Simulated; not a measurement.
Values are calculated unless marked as measured or tabulated.
All-electron atom: Es3+ in [Rn] 5f9 7s1 (not the ground configuration).

Code: a radial shooting solver on a logarithmic mesh with Libxc functionals. Model: non-relativistic Kohn-Sham, r2SCAN, spin-polarised, spherical densities, point nucleus; open shells are filled with parallel spins first (spin-orbit coupling, left out, can overturn this in heavy ions); meta-GGA in the generalised Kohn-Sham scheme; relativity is left out, which matters for an element this heavy.

Energy parts (Ry):
part                        energy
total                  -61095.3912
kinetic                 61084.1291
electron-nucleus      -144709.4637
Hartree                 23511.1949
exchange-correlation     -981.2515

Orbitals (lengths in bohr, moments of r in powers of bohr; <r^-3> diverges for s and p1/2):
orbital	occ.	eigenvalue (Ry)	<r^2>	<1/r>	<r^-3>
1s up	1	-8609.105	0.0003114	98.43	-
1s down	1	-8609.104	0.0003114	98.43	-
2s up	1	-1520.319	0.004754	23.43	-
2s down	1	-1520.315	0.004754	23.43	-
2p up	3	-1474.176	0.003485	23.46	35380
2p down	3	-1474.174	0.003485	23.46	35380
3s up	1	-395.2670	0.02831	9.296	-
3s down	1	-395.1495	0.02830	9.296	-
3p up	3	-372.3810	0.02574	9.256	8152
3p down	3	-372.2753	0.02573	9.257	8154
3d up	5	-329.6646	0.01935	9.208	1492
3d down	5	-329.5907	0.01935	9.209	1493
4s up	1	-105.9623	0.1235	4.281	-
4s down	1	-105.9464	0.1235	4.281	-
4p up	3	-95.06531	0.1231	4.204	2190
4p down	3	-95.04344	0.1231	4.203	2189
4d up	5	-74.71164	0.1201	4.059	371.8
4d down	5	-74.67405	0.1201	4.058	371.6
4f up	7	-46.39750	0.1082	3.846	99.61
4f down	7	-46.31916	0.1081	3.845	99.56
5s up	1	-25.59856	0.5040	2.022	-
5s down	1	-25.26996	0.5016	2.029	-
5p up	3	-21.15405	0.5422	1.935	547.8
5p down	3	-20.81229	0.5397	1.942	552.8
5d up	5	-13.26297	0.6496	1.744	80.05
5d down	5	-12.90040	0.6479	1.750	80.77
5f up	7	-3.89254	1.131	1.329	13.24
5f down	2	-3.54455	1.172	1.317	13.07
6s up	1	-5.42599	2.386	0.8825	-
6s down	1	-5.25906	2.471	0.8614	-
6p up	3	-4.09629	2.910	0.7956	94.95
6p down	3	-3.96867	2.989	0.7779	88.64
7s up	1	-1.72092	11.99	0.3778	-

The highest occupied level is 7s up at -23.414 eV. The density falls to 0.001 e/bohr^3 at r = 4.25 bohr. Virial ratio -V/T = 2.00018. Spin moment in Bohr magnetons: 6. The spin density at the nucleus is 22.84 e/bohr^3 (1s 0.08, 2s -0.36, 3s -1.81, 4s 0.99, 5s -5.18, 6s 7.86, 7s 21.27).

Time and hardware: the calculation behind this took 0.25 s (wall time) on one thread (processor not recorded).
